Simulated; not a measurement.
`O[SiH](O)C[SiH](O)Cl`, charge 0, multiplicity 1.

**Question.** Give a relaxed structure at PBE0-D4/def2-TZVP. (Best estimate.)

**Answer.** The calculation gave: 
Z-matrix (Å, degrees):
```
Si
O 1 1.662
C 1 1.859 2 103.2
O 1 1.634 2 112.4 3 121.5
H 1 1.480 2 109.6 3 -122.3
H 2 0.959 1 117.4 3 179.6
Si 3 1.857 1 113.0 2 47.4
H 3 1.096 1 109.1 2 -72.1
H 3 1.094 1 109.1 2 170.4
H 4 0.962 1 116.2 2 -73.2
O 7 1.627 3 111.0 1 -58.3
Cl 7 2.085 3 106.4 1 62.2
H 7 1.475 3 115.2 1 178.8
H 11 0.968 7 113.0 3 35.8
```
This is one stationary point; other conformers may exist.

Wall time of a run on this molecule (14 atoms): PBE0-D4/def2-TZVP relaxation, 84 s. It ran on one NVIDIA H100 GPU, with 2 threads of AMD EPYC 7R13. The host and GPU were shared, and the program was a development build.
